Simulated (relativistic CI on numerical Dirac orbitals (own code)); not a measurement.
## Cn IX: sensitivity of the levels to the model

Base calculation: Dirac-Coulomb-Breit CI, KLI orbitals optimised for each configuration, QED by a radiative potential, unscaled Slater integrals.

CI space (outside the closed core [Xe] 4f14 5d10 5f14 6s2): 6p6 6d4, 6p6 6d3 7s, 6p6 6d3 6f, 6p6 6d3 7p, 6p6 6d2 7s 7p, 6p5 6d5, 6p6 6d2 6f 7s, 6p6 6d3 6g, 6p6 6d3 7d, 6p6 6d3 8s, 6p6 6d3 8p, 6p6 6d2 7s2, 6p6 6d 6f 7s2, 6p6 6d 7s2 7p, 6p6 6d 6g 7s2, 6p6 6d 7s2 7d, 6p6 6d2 7p2, 6p6 6d 7s 7p2, 6p6 6d 6f 7p2, 6p6 6d 7p3, 6p6 6d 6g 7p2, 6p6 6d 7p2 7d. Double excitations out of closed p, d and f shells are left out; levels of such configurations are missing from the list, as are those of other unlisted configurations, and high levels can miss mixing partners.

Variants: (1) QED terms removed; (2) one mean potential for all configurations. Shifts of the energy above 6p6 6d4 3P_0, in cm⁻¹, for the lowest level and the first level of each name with at least 55 % of one term (blank where a level changes its place among those of its configuration and J or its character, or is not in the variant):

| Level | Base | Δ(1) | Δ(2) |
| --- | --- | --- | --- |
| 6p6 6d4 3P_0 | 0.0 | 0.0 | 0.0 |
| 6p6 6d4 5D_1 | 25460.1 | -61.9 | -149.9 |
| 6p6 6d4 5D_2 | 37865.9 | -75.0 | -175.1 |
| 6p6 6d4 5D_0 | 61290.0 | -127.7 | -295.4 |
| 6p6 6d4 3H_5 | 72588.7 | -120.2 | -286.7 |
| 6p6 6d4 3G_4 | 80670.2 | -127.8 | -291.4 |
| 6p6 6d4 3D_1 | 107284.5 | -240.5 | -426.5 |
| 6p6 6d4 3G_5 | 109084.5 | -202.1 | -432.7 |
| 6p6 6d3 7s 5F_1 | 118878.8 | -1040.9 | -663.0 |
| 6p6 6d4 1S_0 | 134986.2 | -188.6 | -346.6 |
| 6p6 6d4 1D_2 | 136822.8 | -246.3 | -412.7 |
| 6p6 6d3 7s 5F_3 | 145958.9 | -1153.8 | -658.0 |
| 6p6 6d3 7s 5P_1 | 155529.9 | -1132.2 | -651.8 |
| 6p6 6d3 7s 5F_4 | 156441.4 | -1141.1 | -648.1 |

At this charge configurations can still be misplaced by up to about 7 % of their energy. Terms inside the open d or f shell come out 10 to 20 % too wide with unscaled integrals. Levels and lines within the n = 5 or 6 shells can be off by up to 10 % or somewhat more, and those that change n by about 2 %, since core polarisation is missing.

Ionisation energy from the two ground configurations alone: base 118.704 eV.

LS names give the leading component of a level, which can be under half, so a name can repeat, a term be missing and a line seem to break the LS rules.

Run times: 3 timed runs behind this took 1.3 to 3.6 s of wall time each, on one thread of Arm Neoverse V2. The hosts were shared, so the times are rough.
